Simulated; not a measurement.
Reactions of toluene (`Cc1ccccc1`).

Calculated with an electronic-structure code (gas phase, PBE0-D4/def2-TZVP geometries, no zero-point term in ΔE). CBS: MP2 limit from def2 TZ/QZ plus the TZ coupled-cluster correction, frozen cores. This one scheme is used for every species. Functionals use def2-TZVPP. Elements past krypton have def2 core potentials. For I outer-core shells are correlated without core-valence functions, which leaves a few kJ/mol of doubt a bond. One conformer a species, not always the lowest.

```json
{"reaction": "`Cc1ccccc1` + HI → `Ic1ccccc1` + CH₄", "B2PLYP (kJ/mol)": "2", "CCSD(T)/CBS(def2) (kJ/mol)": "0"}
{"reaction": "`Cc1ccccc1` + `Sc1ccccc1` → `c1ccc(Sc2ccccc2)cc1` + CH₄", "B2PLYP (kJ/mol)": "-6", "CCSD(T)/CBS(def2) (kJ/mol)": "-9"}
{"reaction": "`Cc1ccccc1` + `N=O` → `CN=O` + `c1ccccc1`", "B2PLYP (kJ/mol)": "-13", "CCSD(T)/CBS(def2) (kJ/mol)": "-7"}
{"reaction": "`Cc1ccccc1` + `[SH][Al]([Cl])[Cl]` → `C[S][Al]([Cl])[Cl]` + `c1ccccc1`", "B2PLYP (kJ/mol)": "27", "CCSD(T)/CBS(def2) (kJ/mol)": "27"}
```

Largest T1 diagnostic: 0.015, for `N=O`.

Wall times of runs on species here: PBE0-D4/def2-TZVP vibrational analysis (9 runs), 1.7 s to 4.3 min each. They ran on 2 to 4 threads of various AMD EPYC and Arm Neoverse processors (where recorded), plus one NVIDIA H100 GPU for 3 of the runs. Some shared hosts and GPUs; development build.
